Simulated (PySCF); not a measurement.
The aim was a calculation of AgI, charge -1, doublet, at a GFN2-xTB geometry (such geometries of metal compounds can be far from the true shape) (the multiplicity is a formal guess) (core potentials on Ag, I) with HF/def2-SVP, TDA (PySCF).

PySCF was given this input:
```python
from pyscf import gto, scf, tdscf

mol = gto.Mole()
mol.atom = '''
    Ag   -0.000000   -0.000000   -1.613296
    I     0.000000    0.000000    1.430659
'''
mol.basis = 'def2-svp'
mol.ecp = {'Ag': 'def2-svp', 'I': 'def2-svp'}
mol.charge = -1
mol.spin = 1
mol.verbose = 4
mol.build()

mf = scf.UHF(mol)
mf.max_cycle = 2
mf.kernel()
td = mf.TDA()
td.nstates = 5
td.kernel()
td.analyze(verbose=3)
```

Output, abridged:

```
number of NR pGTOs = 118
number of NR cGTOs = 57
basis = def2-svp
ecp = {'Ag': 'def2-svp', 'I': 'def2-svp'}

******** <class 'pyscf.scf.uhf.UHF'> ********
method = UHF
initial guess = minao
damping factor = 0
level_shift factor = 0
DIIS = <class 'pyscf.scf.diis.CDIIS'>
diis_start_cycle = 1
diis_space = 8
diis_damp = 0
SCF conv_tol = 1e-09
SCF conv_tol_grad = None
SCF max_cycles = 2
direct_scf = True
direct_scf_tol = 1e-13
number electrons alpha = 23  beta = 22
Set gradient conv threshold to 3.16228e-05
init E= -397.324715994748

cycle= 1 E= -441.409766450299  delta_E= -44.1  |g|= 1.77  |ddm|= 5.79
cycle= 2 E= -442.082061533  delta_E= -0.672  |g|= 1.12  |ddm|= 4.55
SCF not converged.
SCF energy = -442.082061533 after 2 cycles  <S^2> = 0.98102106  2S+1 = 2.2190278

******** <class 'pyscf.tdscf.uhf.TDA'> for <class 'pyscf.scf.uhf.UHF'> ********
nstates = 5
deg_eia_thresh = 1.000e-03
wfnsym = None
conv_tol = 1e-05
eigh lindep = 1e-12
eigh level_shift = 0
eigh max_cycle = 100

WARN: Ground state SCF is not converged

Traceback (most recent call last):
  File "input.py", line 20, in <module>
  File "site-packages/pyscf/tdscf/uhf.py", line 771, in kernel
  File "site-packages/pyscf/tdscf/_lr_eig.py", line 150, in eigh
RuntimeError: Not enough eigenvalues
```

Q: Why isn't this the intended calculation, and what should change?

A: The response ran on an unconverged SCF. The run stops with an error: `RuntimeError: Not enough eigenvalues`. Mend: converge the SCF first.
```diff
 mf = scf.UHF(mol)
-mf.max_cycle = 2
 mf.kernel()
```
The mended run converges to -442.83684 Eh.
